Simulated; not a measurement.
Ionisation ladder of strontium, from Sr I to Sr XII. Each ion is in the ground configuration listed by NIST, and IE = E(next ion) - E(this ion). Calculated with a radial shooting solver on a logarithmic mesh with Libxc functionals: Dirac Kohn-Sham, PBEsol, spin-unpolarised, spherical densities, point nucleus; open shells are shared between the two j in proportion to 2j + 1.

species      configuration  E (hartree)  IE, Delta-SCF (eV)  IE, NIST (eV)       kind  error (eV)
Sr I              [Kr] 5s2  -3177.87921               5.896          5.695       exp.      +0.201
Sr II             [Kr] 5s1  -3177.66254              10.895         11.030       exp.      -0.136
Sr III                [Kr]  -3177.26218              43.270         42.884       exp.      +0.387
Sr IV    [Ar] 3d10 4s2 4p5  -3175.67202              57.341         56.280  semi-emp.      +1.061
Sr V     [Ar] 3d10 4s2 4p4  -3173.56477              72.163             71  semi-emp.      +1.463
Sr VI    [Ar] 3d10 4s2 4p3  -3170.91284              87.641             88     theory      -0.359
Sr VII   [Ar] 3d10 4s2 4p2  -3167.69210              103.68            104     theory        -0.3
Sr VIII  [Ar] 3d10 4s2 4p1  -3163.88195              120.16          121.2  semi-emp.        -1.0
Sr IX        [Ar] 3d10 4s2  -3159.46597              159.69          158.3  semi-emp.        +1.4
Sr X         [Ar] 3d10 4s1  -3153.59758              178.01          177.3       exp.        +0.7
Sr XI            [Ar] 3d10  -3147.05577              324.42          324.1       exp.        +0.3
Sr XII            [Ar] 3d9  -3135.13356              367.65            362     theory        +5.6

Reference values: NIST Atomic Spectra Database (exp. = measured, semi-emp. = semi-empirical, theory = theoretical value adopted there). Errors are taken from the NIST values before rounding. The ionisation energy per charge of the ion left behind rises most, in proportion, at Sr III ([Kr]), from 5.447 to 14.423 eV. Against the entries that are not theoretical the mean signed error is +0.9 % and the largest +3.5 %. Spin polarisation and multiplet splitting are left out, so open shells lie too high by an amount that depends on their filling. Sharing an open shell by 2j + 1 raises it above the true ground level by a part of the spin-orbit splitting, which enters the differences from NIST.

Beside tabulated values, note that spin-unpolarised runs miss the spin-polarisation part of the exchange energy of open shells.

Cost: 13 timed runs behind this took 0.11 to 5.2 s of wall time each (median 0.14 s), on one thread (processor not recorded).
